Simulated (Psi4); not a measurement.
Input for Psi4:
```
memory 2 GB

molecule mol {
0 2
C     0.632091   -1.220249    0.002131
N    -0.646292   -1.234425   -0.054159
C    -1.342506   -0.105418   -0.061010
C    -0.676995    1.107414   -0.006461
C     0.711769    1.113469    0.054494
C     1.414913   -0.085478    0.060184
H    -2.419885   -0.183376   -0.109832
H    -1.232820    2.032636   -0.011430
H     1.249809    2.050817    0.097691
H     2.491306   -0.117527    0.106659
}

set {
  basis sto-3g
  reference uks
}

energy('cam-b3lyp')
print_variables()
```

Q: What does this run give for the nuclear repulsion energy, total energy?

A: 
| Item | Value |
|---|---|
| nuclear repulsion energy | 198.8924 Eh |
| total energy | -244.3416 Eh |

These values belong to the state on which the SCF converged, which isn't shown to be the lowest.

Q: Roughly what does it cost on one core?

A: roughly 15 core-seconds.
